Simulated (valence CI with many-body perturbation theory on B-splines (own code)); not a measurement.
Values are calculated unless marked as measured or tabulated.
# Level structure of Cn61+

Method: valence CI with perturbative core correlation (CI+MBPT): five valence electrons over a frozen Dirac-Fock core [Kr] 4d10, a basis of 7 s, 7 p, 7 d, 7 f, 4 g, 2 h functions for each j, with the one-electron correlation potential Σ1 (screened to all orders), the two-electron term Σ2, the three-electron term Σ3, Breit, model QED; selected single and double excitations, second order for the rest, scaled by the run's own slope (own B-spline code, finite nucleus).

No measured spectrum was set against this ion. As an estimate, large intervals hold to a few tenths of a per cent, small ones and those within an open d or f shell to about a per cent. Among the levels kept, up to 970 cm⁻¹ of a level comes from second order outside the variational space, and about a tenth of that is noise between levels of different J, which matters for small intervals. Only levels of the ground parity were solved; by the run's estimate the other parity begins above the list, which can be wrong where configurations are misplaced. The start configuration was taken from a lighter ion of the sequence.

Levels 46 to 90 of 192, with energies above the lowest level, (4f5/2^5) J=5/2. "Leading %" is the weight of the configuration and term that name the level; weights of strongly mixed levels are sums over their largest components and can fall short. In the jj column 3d3/2^4 stands for four electrons in 3d with j = 3/2.

```csv
No.,Configuration,Term,J,E (cm⁻¹),Leading %,g,Second component,Leading jj
46,4f⁵,²H°,11/2,796320,39,1.057,25 % 4f⁵ ⁴H°,4f5/2^3 4f7/2^2 (98 %)
47,4f⁵,²G°,9/2,801150,29,1.027,22 % 4f⁵ ²H°,4f5/2^3 4f7/2^2 (94 %)
48,4f⁵,²F°,7/2,802660,26,1.108,23 % 4f⁵ ⁴G°,4f5/2^3 4f7/2^2 (96 %)
49,4f⁵,²I°,13/2,802690,29,1.039,26 % 4f⁵ ²K°,4f5/2^3 4f7/2^2 (97 %)
50,4f⁵,²D°,5/2,802950,36,1.200,25 % 4f⁵ ⁴F°,4f5/2^3 4f7/2^2 (98 %)
51,4f⁵,⁴P°,1/2,837020,46,1.328,38 % 4f⁵ ⁴D°,4f5/2^3 4f7/2^2 (99 %)
52,4f⁵,⁴F°,3/2,845640,33,1.029,27 % 4f⁵ ⁴D°,4f5/2^3 4f7/2^2 (96 %)
53,4f⁵,⁴I°,9/2,854030,24,0.996,18 % 4f⁵ ²H°,4f5/2^3 4f7/2^2 (94 %)
54,4f⁵,⁶P°,7/2,857920,32,1.221,21 % 4f⁵ ²G°,4f5/2^3 4f7/2^2 (92 %)
55,4f⁵,⁴I°,13/2,860520,31,1.082,21 % 4f⁵ ²I°,4f5/2^3 4f7/2^2 (97 %)
56,4f⁵,²L°,17/2,877330,42,1.057,32 % 4f⁵ ⁴K°,4f5/2^3 4f7/2^2 (97 %)
57,4f⁵,²H°,11/2,884270,32,1.075,25 % 4f⁵ ²I°,4f5/2^3 4f7/2^2 (94 %)
58,4f⁵,²H°,9/2,895920,32,0.992,26 % 4f⁵ ²G°,4f5/2^3 4f7/2^2 (96 %)
59,4f⁵,²K°,15/2,912980,38,1.079,26 % 4f⁵ ⁴I°,4f5/2^3 4f7/2^2 (93 %)
60,4f⁵,²I°,13/2,924980,42,1.041,33 % 4f⁵ ²K°,4f5/2^3 4f7/2^2 (96 %)
61,4f⁵,²H°,11/2,925100,36,1.096,23 % 4f⁵ ⁴H°,4f5/2^3 4f7/2^2 (97 %)
62,4f⁵,⁴F°,9/2,929110,28,1.127,25 % 4f⁵ ⁴G°,4f5/2^3 4f7/2^2 (97 %)
63,4f⁵,²F°,7/2,929920,39,1.106,24 % 4f⁵ ⁴F°,4f5/2^3 4f7/2^2 (94 %)
64,4f⁵,⁴D°,5/2,930220,35,1.151,20 % 4f⁵ ²F°,4f5/2^3 4f7/2^2 (94 %)
65,4f⁵,⁴F°,5/2,944020,32,0.994,26 % 4f⁵ ²F°,4f5/2^3 4f7/2^2 (93 %)
66,4f⁵,²P°,3/2,957070,34,1.241,25 % 4f⁵ ⁴D°,4f5/2^3 4f7/2^2 (91 %)
67,4f⁵,²P°,1/2,978820,45,0.655,40 % 4f⁵ ⁴D°,4f5/2^3 4f7/2^2 (88 %)
68,4f⁵,²G°,7/2,991680,34,1.034,34 % 4f⁵ ²F°,4f5/2^3 4f7/2^2 (89 %)
69,4f⁵,⁶H°,11/2,1000200,35,1.073,31 % 4f⁵ ⁴I°,4f5/2^2 4f7/2^3 (95 %)
70,4f⁵,⁶H°,15/2,1002200,36,1.084,24 % 4f⁵ ⁴M°,4f5/2^2 4f7/2^3 (96 %)
71,4f⁵,⁶H°,13/2,1010400,41,1.072,18 % 4f⁵ ²K°,4f5/2^2 4f7/2^3 (93 %)
72,4f⁵,²H°,9/2,1010800,38,1.008,32 % 4f⁵ ²G°,4f5/2^3 4f7/2^2 (86 %)
73,4f⁵,⁶F°,7/2,1024200,29,1.036,24 % 4f⁵ ⁴H°,4f5/2^2 4f7/2^3 (96 %)
74,4f⁵,⁴F°,5/2,1025500,36,0.927,26 % 4f⁵ ⁴G°,4f5/2^2 4f7/2^3 (97 %)
75,4f⁵,⁶F°,9/2,1030800,21,1.144,20 % 4f⁵ ⁴G°,4f5/2^2 4f7/2^3 (93 %)
76,4f⁵,⁴K°,17/2,1031100,43,1.064,36 % 4f⁵ ⁴M°,4f5/2^2 4f7/2^3 (99 %)
77,4f⁵,⁴M°,19/2,1034900,64,1.040,22 % 4f⁵ ²M°,4f5/2^2 4f7/2^3 (99 %)
78,4f⁵,⁴D°,3/2,1042600,35,1.107,30 % 4f⁵ ⁶F°,4f5/2^2 4f7/2^3 (94 %)
79,4f⁵,⁴M°,21/2,1051500,51,1.043,46 % 4f⁵ ²O°,4f5/2^2 4f7/2^3 (98 %)
80,4f⁵,⁴K°,15/2,1052300,53,1.044,22 % 4f⁵ ⁴L°,4f5/2^2 4f7/2^3 (98 %)
81,4f⁵,⁴G°,9/2,1054900,27,1.046,25 % 4f⁵ ⁴I°,4f5/2^2 4f7/2^3 (96 %)
82,4f⁵,⁴L°,19/2,1056200,48,1.060,33 % 4f⁵ ²N°,4f5/2^2 4f7/2^3 (100 %)
83,4f⁵,⁴P°,1/2,1058100,69,1.746,18 % 4f⁵ ⁴D°,4f5/2^2 4f7/2^3 (98 %)
84,4f⁵,⁶F°,11/2,1066900,32,1.169,20 % 4f⁵ ²H°,4f5/2^2 4f7/2^3 (91 %)
85,4f⁵,²D°,3/2,1072000,47,0.904,20 % 4f⁵ ⁴F°,4f5/2^3 4f7/2^2 (80 %)
86,4f⁵,²M°,17/2,1072500,40,1.010,36 % 4f⁵ ²L°,4f5/2^2 4f7/2^3 (98 %)
87,4f⁵,⁴H°,13/2,1073600,38,1.059,35 % 4f⁵ ²K°,4f5/2^2 4f7/2^3 (98 %)
88,4f⁵,²F°,5/2,1074500,23,0.973,22 % 4f⁵ ⁴G°,4f5/2^2 4f7/2^3 (82 %)
89,4f⁵,⁴D°,7/2,1078000,41,1.271,28 % 4f⁵ ⁴F°,4f5/2^2 4f7/2^3 (93 %)
90,4f⁵,⁴K°,11/2,1078600,24,1.030,21 % 4f⁵ ⁴H°,4f5/2^2 4f7/2^3 (97 %)
```

Where two levels of one J and parity lie close, their mixing, g and order are uncertain.

Run time: the calculation behind this took 4.9 min on one thread of Intel Xeon at 2.3 GHz. The host was shared with other jobs.
